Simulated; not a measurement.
Kinetic energies: the exact non-interacting value of the Kohn-Sham orbitals and orbital-free approximations, as 100 (|E| - |E exact|)/|E exact|, negative where the magnitude is too small. Species: Hs2+ [Rn] 5f14 6d5 7s1; Zn [Ar] 3d10 4s2; Ge3+ [Ar] 3d10 4s1; Lr2+ [Rn] 5f14 7s1. Method: non-relativistic Kohn-Sham, PBE, spin-polarised, spherical densities, point nucleus; computed with a radial shooting solver on a logarithmic mesh with Libxc functionals. Every spin shell is full or empty, so the densities are truly spherical. Functionals are evaluated on that one density, not self-consistently.

\begin{tabular}{lrrrr}
functional & Hs2+ & Zn & Ge3+ & Lr2+ \\ \hline
exact (hartree) & 37552.0 & 1777.93 & 2073.26 & 33556.3 \\
Thomas-Fermi & -4.18 & -6.35 & -6.18 & -4.24 \\
TF + vW/9 & -0.62 & -0.87 & -0.81 & -0.63 \\
TF + vW/5 & +2.22 & +3.52 & +3.49 & +2.26 \\
LC94 & +0.04 & -0.10 & -0.05 & +0.04 \\
APBEK & +0.06 & -0.01 & +0.04 & +0.06 \\
revAPBEK & +0.17 & +0.23 & +0.27 & +0.18 \\
Perdew 92 & -0.62 & -0.86 & -0.80 & -0.62 \\
Thakkar & -0.85 & -0.55 & -0.52 & -0.84 \\
Pearson & -0.74 & -1.29 & -1.21 & -0.76 \\
DePristo-Kress & -0.19 & -0.19 & -0.14 & -0.19 \\
Ernzerhof & -0.44 & -0.48 & -0.43 & -0.45 \\
\end{tabular}

Cost: 4 timed runs behind this took 0.18 to 0.41 s of wall time each, on one thread (processor not recorded).
